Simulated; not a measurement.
Results of a calculation; reference values are marked as such.
All-electron atom: Cf XXI in [Xe] 4f14 5d9 6s1 (not the ground configuration).

Level of theory: Dirac Kohn-Sham, LDA (Slater exchange, Perdew-Wang correlation), spin-unpolarised, spherical densities, point nucleus; open shells fill j = l - 1/2 first (a radial shooting solver on a logarithmic mesh with Libxc functionals).

Energy parts (eV):
part                       energy
total                  -896962.52
kinetic                1146375.68
electron-nucleus      -2325097.54
Hartree                 295508.83
exchange-correlation    -13749.49

Orbitals (lengths in bohr, moments of r in powers of bohr; r(90%) holds 90 % of the orbital's charge):
| orbital | occ. | eigenvalue (eV) | <r> | r(90%) | small-component weight |
|---|---|---|---|---|---|
| 1s1/2 | 2 | -135803.4 | 0.01237 | 0.0231 | 1.48e-01 |
| 2s1/2 | 2 | -26352.64 | 0.05109 | 0.0813 | 3.54e-02 |
| 2p1/2 | 2 | -25470.15 | 0.04100 | 0.0700 | 3.55e-02 |
| 2p3/2 | 4 | -20202.53 | 0.05210 | 0.0848 | 2.92e-02 |
| 3s1/2 | 2 | -7115.745 | 0.1335 | 0.198 | 1.23e-02 |
| 3p1/2 | 2 | -6716.204 | 0.1249 | 0.190 | 1.22e-02 |
| 3p3/2 | 4 | -5481.687 | 0.1448 | 0.217 | 1.03e-02 |
| 3d3/2 | 4 | -4867.818 | 0.1244 | 0.193 | 1.02e-02 |
| 3d5/2 | 6 | -4627.230 | 0.1301 | 0.201 | 9.79e-03 |
| 4s1/2 | 2 | -2198.923 | 0.2880 | 0.413 | 4.58e-03 |
| 4p1/2 | 2 | -2016.110 | 0.2853 | 0.414 | 4.48e-03 |
| 4p3/2 | 4 | -1681.993 | 0.3233 | 0.466 | 3.75e-03 |
| 4d3/2 | 4 | -1397.002 | 0.3171 | 0.469 | 3.54e-03 |
| 4d5/2 | 6 | -1336.924 | 0.3280 | 0.484 | 3.38e-03 |
| 4f5/2 | 6 | -961.9432 | 0.3107 | 0.477 | 3.04e-03 |
| 4f7/2 | 8 | -945.3415 | 0.3158 | 0.484 | 2.97e-03 |
| 5s1/2 | 2 | -823.8779 | 0.5773 | 0.811 | 1.64e-03 |
| 5p1/2 | 2 | -747.9127 | 0.5925 | 0.838 | 1.55e-03 |
| 5p3/2 | 4 | -656.0556 | 0.6614 | 0.932 | 1.31e-03 |
| 5d3/2 | 4 | -542.3600 | 0.7027 | 1.00 | 1.15e-03 |
| 5d5/2 | 5 | -527.2243 | 0.7222 | 1.03 | 1.10e-03 |
| 5f5/2 | 0 | -391.9685 | 0.8094 | 1.18 | 8.46e-04 |
| 5f7/2 | 0 | -388.5569 | 0.8181 | 1.19 | 8.32e-04 |
| 6s1/2 | 1 | -410.5094 | 1.051 | 1.45 | 6.77e-04 |
| 6p1/2 | 0 | -378.6621 | 1.094 | 1.51 | 6.36e-04 |
| 6p3/2 | 0 | -346.5775 | 1.190 | 1.64 | 5.69e-04 |
| 7s1/2 | 0 | -248.2912 | 1.682 | 2.30 | 3.68e-04 |

The highest occupied level is 6s1/2 at -410.51 eV. The density falls to 0.001 e/bohr^3 at r = 1.91 bohr. Summed over all electrons, <r^2> = 13.91 bohr^2, which gives a Langevin (diamagnetic) susceptibility term of -11 x 10^-6 cm^3/mol.

Run on one thread of a shared host, so times are rough (Arm Neoverse V2): 0.18 s of CPU time, 0.18 s wall, 15 iterations on 2476 mesh points.
